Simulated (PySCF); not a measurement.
The aim was a calculation of AlF3, charge -1, doublet, geometry from GFN2-xTB (such geometries of metal compounds can be far from the true shape) (a state made from the parent by changing its charge; the spin is typed, not shown lowest) (in this run its highest filled SCF level lies above zero, so its values depend strongly on the basis, on diffuse functions most of all) with PBE/6-31G* (PySCF).

Here is a job for PySCF.
```python
from pyscf import gto, scf, dft

mol = gto.M(
    atom='''
Al    0.00000000    0.00000000   -0.00000000
F    -1.49024572   -0.95551149    0.06125966
F    -0.02272784    1.63336918   -0.68496410
F     1.51297356   -0.67785769    0.62370444
''',
    basis='6-31g*',
    charge=-1,
    spin=1,
    verbose=4,
)

mf = dft.UKS(mol)
mf.xc = 'pbe,'
mf.kernel()
```

What the program printed (banner, timings and long lists left out):

```
PySCF version 2.14.0

[INPUT] verbose = 4
[INPUT] num. atoms = 4
[INPUT] num. electrons = 41
[INPUT] charge = -1
[INPUT] spin (= nelec alpha-beta = 2S) = 1
[INPUT] symmetry False subgroup None
[INPUT] Mole.unit = angstrom
[INPUT] Symbol           X                Y                Z      unit          X                Y                Z       unit  Magmom
[INPUT]  1 Al     0.000000000000   0.000000000000   0.000000000000 AA    0.000000000000   0.000000000000   0.000000000000 Bohr   0.0
[INPUT]  2 F     -1.490245720000  -0.955511490000   0.061259660000 AA   -2.816156269105  -1.805655024975   0.115763979884 Bohr   0.0
[INPUT]  3 F     -0.022727840000   1.633369180000  -0.684964100000 AA   -0.042949393003   3.086620410505  -1.294394554159 Bohr   0.0
[INPUT]  4 F      1.512973560000  -0.677857690000   0.623704440000 AA    2.859105662108  -1.280965385530   1.178630574275 Bohr   0.0

nuclear repulsion = 146.77313031611
number of shells = 26
number of NR pGTOs = 132
number of NR cGTOs = 60
basis = 6-31g*
ecp = {}

******** <class 'pyscf.dft.uks.UKS'> ********
method = UKS
initial guess = minao
damping factor = 0
level_shift factor = 0
DIIS = <class 'pyscf.scf.diis.CDIIS'>
diis_start_cycle = 1
diis_space = 8
diis_damp = 0
SCF conv_tol = 1e-09
SCF conv_tol_grad = None
SCF max_cycles = 50
direct_scf = True
direct_scf_tol = 1e-13
number electrons alpha = 21  beta = 20
XC library pyscf.dft.libxc version 7.1.2
    S. Lehtola, C. Steigemann, M. J. T. Oliveira, and M. A. L. Marques,  SoftwareX 7, 1–5 (2018)
XC functionals = pbe,
    J. P. Perdew, K. Burke, and M. Ernzerhof,  Phys. Rev. Lett. 77, 3865 (1996)
    J. P. Perdew, K. Burke, and M. Ernzerhof,  Phys. Rev. Lett. 78, 1396 (1997)
radial grids:
    Treutler-Ahlrichs [JCP 102, 346 (1995); DOI:10.1063/1.469408] (M4) radial grids

becke partition: Becke, JCP 88, 2547 (1988); DOI:10.1063/1.454033
pruning grids: <function nwchem_prune>
grids dens level: 3
symmetrized grids: False
atomic radii adjust function: <function treutler_atomic_radii_adjust>
small_rho_cutoff = 0
Set gradient conv threshold to 3.16228e-05
tot grids = 61968
init E= -540.223000343213

cycle= 1 E= -540.022034204857  delta_E= 0.201  |g|= 0.843  |ddm|= 1.53
cycle= 2 E= -538.591199850816  delta_E= 1.43  |g|= 2.16  |ddm|= 2.45
cycle= 3 E= -540.268064536661  delta_E= -1.68  |g|= 0.0515  |ddm|= 1.77
cycle= 4 E= -540.269430265379  delta_E= -0.00137  |g|= 0.0255  |ddm|= 0.124
cycle= 5 E= -540.269744491096  delta_E= -0.000314  |g|= 0.00471  |ddm|= 0.0501
cycle= 6 E= -540.269752833604  delta_E= -8.34e-06  |g|= 0.000142  |ddm|= 0.00465
cycle= 7 E= -540.269752837295  delta_E= -3.69e-09  |g|= 0.00019  |ddm|= 0.000503
cycle= 8 E= -540.26975284897  delta_E= -1.17e-08  |g|= 5.63e-05  |ddm|= 0.000153
cycle= 9 E= -540.269752850111  delta_E= -1.14e-09  |g|= 5.17e-06  |ddm|= 5.45e-05
cycle= 10 E= -540.269752850123  delta_E= -1.14e-11  |g|= 9.69e-07  |ddm|= 8.62e-06
Extra cycle  E= -540.269752850118  delta_E= 5.23e-12  |g|= 1.52e-06  |ddm|= 9.34e-06
converged SCF energy = -540.269752850118  <S^2> = 0.7554013  2S+1 = 2.005394
```

**Question.** What went wrong, and how is it mended?

**Answer.** A comma was put behind the name, which keeps the exchange part alone. The run ends without an error, but with the wrong result: -540.26975 Eh against -541.70131 Eh for the correct input (898.3 kcal/mol). Signs: functional in use pbe, in place of pbe; <S^2> 0.76 in place of 0.75. Mend: 'pbe'.
```diff
 mf = dft.UKS(mol)
-mf.xc = 'pbe,'
+mf.xc = 'pbe'
 mf.kernel()
```
